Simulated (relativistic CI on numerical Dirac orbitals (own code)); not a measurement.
# Lr43+: computed level list

These numbers are calculated, not measured: Dirac-Coulomb-Breit CI, orbitals from a KLI potential per configuration, model QED (radiative potential, 1s self-energy scaled to tabulated hydrogen-like ionisation energies), unscaled Slater integrals (own radial code, finite nucleus).

Configurations in the expansion (outside the closed core [Ar] 3d10 4s2): 4p⁶4d¹⁰4f¹⁴, 4p⁶4d¹⁰4f¹³5s, 4p⁶4d¹⁰4f¹²5s², 4p⁶4d¹⁰4f¹³5p, 4p⁶4d¹⁰4f¹²5s5p, 4p⁶4d¹⁰4f¹³5d, 4p⁶4d¹⁰4f¹²5p², 4p⁶4d⁹4f¹⁴5s, 4p⁶4d¹⁰4f¹²5s5d, 4p⁶4d⁹4f¹³5s², 4p⁶4d¹⁰4f¹³5f, 4p⁶4d¹⁰4f¹²5p5d, 4p⁶4d⁹4f¹³5s5p, 4p⁶4d⁹4f¹⁴5p, 4p⁶4d¹⁰4f¹³6s, 4p⁶4d¹⁰4f¹³5g, 4p⁶4d¹⁰4f¹²5d², 4p⁶4d⁹4f¹³5p², 4p⁶4d⁹4f¹³5s5d, 4p⁶4d¹⁰4f¹³6p, 4p⁶4d⁸4f¹⁴5s², 4p⁶4d⁹4f¹⁴5d, 4p⁵4d¹⁰4f¹³5s², 4p⁶4d¹⁰4f¹³6d, 4p⁶4d⁹4f¹³5p5d, 4p⁵4d¹⁰4f¹⁴5s, 4p⁶4d⁸4f¹⁴5s5p, 4p⁵4d¹⁰4f¹³5s5p, 4p⁶4d¹⁰4f¹³6f, 4p⁶4d⁹4f¹⁴5f, 4p⁶4d¹⁰4f¹³7s, 4p⁶4d⁹4f¹³5d², 4p⁶4d⁸4f¹⁴5p², 4p⁶4d⁸4f¹⁴5s5d, 4p⁶4d¹⁰4f¹³7p, 4p⁵4d¹⁰4f¹⁴5p. Levels of other configurations are missing.

| No. | Configuration | Term | J | E (eV) | % | Next component (%) | jj configuration (%) |
| --- | --- | --- | --- | --- | --- | --- | --- |
| 1 | 4p⁶4d¹⁰4f¹⁴ | ¹S | 0 | 0.000 | 100 |  | closed (100) |
| 2 | 4p⁶4d¹⁰4f¹³5s | ³F° | 4 | 299.013 | 100 |  | 4f7/2^7 5s (100) |
| 3 | 4p⁶4d¹⁰4f¹³5s | ¹F° | 3 | 300.081 | 53 | 47 ³F° | 4f7/2^7 5s (100) |
| 4 | 4p⁶4d¹⁰4f¹³5s | ³F° | 2 | 322.165 | 100 |  | 4f5/2^5 4f7/2^8 5s (100) |
| 5 | 4p⁶4d¹⁰4f¹³5s | ³F° | 3 | 323.063 | 53 | 47 ¹F° | 4f5/2^5 4f7/2^8 5s (100) |
| 6 | 4p⁶4d¹⁰4f¹³5p | ³D | 3 | 392.234 | 56 | 28 ³F | 4f7/2^7 5p1/2 (100) |
| 7 | 4p⁶4d¹⁰4f¹³5p | ³G | 4 | 393.010 | 42 | 33 ¹G | 4f7/2^7 5p1/2 (100) |
| 8 | 4p⁶4d¹⁰4f¹³5p | ³G | 3 | 415.535 | 75 | 18 ¹F | 4f5/2^5 4f7/2^8 5p1/2 (100) |
| 9 | 4p⁶4d¹⁰4f¹³5p | ³F | 2 | 417.113 | 43 | 33 ¹D | 4f5/2^5 4f7/2^8 5p1/2 (100) |
| 10 | 4p⁶4d¹⁰4f¹³5p | ³G | 5 | 553.210 | 100 |  | 4f7/2^7 5p3/2 (100) |
| 11 | 4p⁶4d¹⁰4f¹³5p | ¹D | 2 | 553.496 | 53 | 44 ³D | 4f7/2^7 5p3/2 (99) |
| 12 | 4p⁶4d¹⁰4f¹³5p | ¹F | 3 | 555.279 | 43 | 39 ³D | 4f7/2^7 5p3/2 (100) |
| 13 | 4p⁶4d¹⁰4f¹³5p | ³F | 4 | 557.203 | 72 | 24 ¹G | 4f7/2^7 5p3/2 (100) |
| 14 | 4p⁶4d¹⁰4f¹³5p | ³D | 1 | 574.435 | 100 |  | 4f5/2^5 4f7/2^8 5p3/2 (100) |
| 15 | 4p⁶4d¹⁰4f¹³5p | ³G | 4 | 577.245 | 54 | 42 ¹G | 4f5/2^5 4f7/2^8 5p3/2 (100) |
| 16 | 4p⁶4d¹⁰4f¹³5p | ³F | 2 | 578.528 | 54 | 32 ³D | 4f5/2^5 4f7/2^8 5p3/2 (99) |
| 17 | 4p⁶4d¹⁰4f¹³5p | ³F | 3 | 580.062 | 49 | 25 ¹F | 4f5/2^5 4f7/2^8 5p3/2 (100) |
| 18 | 4p⁶4d¹⁰4f¹²5s² | ³H | 6 | 608.845 | 93 | 6 ¹I | 4f7/2^6 (98) |
| 19 | 4p⁶4d¹⁰4f¹²5s² | ³F | 4 | 610.645 | 60 | 36 ¹G | 4f7/2^6 (99) |
| 20 | 4p⁶4d¹⁰4f¹²5s² | ¹D | 2 | 617.632 | 53 | 27 ³P | 4f7/2^6 (98) |
| 21 | 4p⁶4d¹⁰4f¹²5s² | ³P | 0 | 628.986 | 60 | 40 ¹S | 4f7/2^6 (96) |
| 22 | 4p⁶4d¹⁰4f¹²5s² | ³H | 5 | 631.208 | 99 |  | 4f5/2^5 4f7/2^7 (99) |
| 23 | 4p⁶4d¹⁰4f¹²5s² | ¹G | 4 | 633.498 | 37 | 36 ³F | 4f5/2^5 4f7/2^7 (99) |
| 24 | 4p⁶4d¹⁰4f¹²5s² | ³F | 3 | 634.121 | 99 |  | 4f5/2^5 4f7/2^7 (99) |
| 25 | 4p⁶4d¹⁰4f¹²5s² | ³P | 2 | 640.338 | 57 | 40 ³F | 4f5/2^5 4f7/2^7 (95) |
| 26 | 4p⁶4d¹⁰4f¹²5s² | ¹I | 6 | 641.997 | 93 | 6 ³H | 4f5/2^5 4f7/2^7 (98) |
| 27 | 4p⁶4d¹⁰4f¹²5s² | ³P | 1 | 644.584 | 99 |  | 4f5/2^5 4f7/2^7 (99) |
| 28 | 4p⁶4d¹⁰4f¹²5s² | ³H | 4 | 655.555 | 69 | 26 ¹G | 4f5/2^4 4f7/2^8 (99) |
| 29 | 4p⁶4d¹⁰4f¹²5s² | ¹D | 2 | 661.669 | 45 | 40 ³F | 4f5/2^4 4f7/2^8 (97) |
| 30 | 4p⁶4d¹⁰4f¹²5s² | ¹S | 0 | 676.535 | 60 | 40 ³P | 4f5/2^4 4f7/2^8 (96) |

Energies count from the lowest computed level; ° marks odd parity. Filled j subshells are mostly left out of the jj labels.

The mean weight of the leading LS term, summed over parents, in these 30 levels is 69 %, and that of the leading jj configuration (from the same eigenvectors) 99 %, so jj coupling describes them better and the LS labels are nominal.

At this charge energies of transitions that change n are usually good to better than 1 %, and those within a shell (Δn = 0) to a few per cent.

LS names give the leading component of a level, which can be under half, so a name can repeat, a term be missing and a line seem to break the LS rules.

Timing: the run behind this needed 7.9 s of wall time on one thread (processor not recorded).
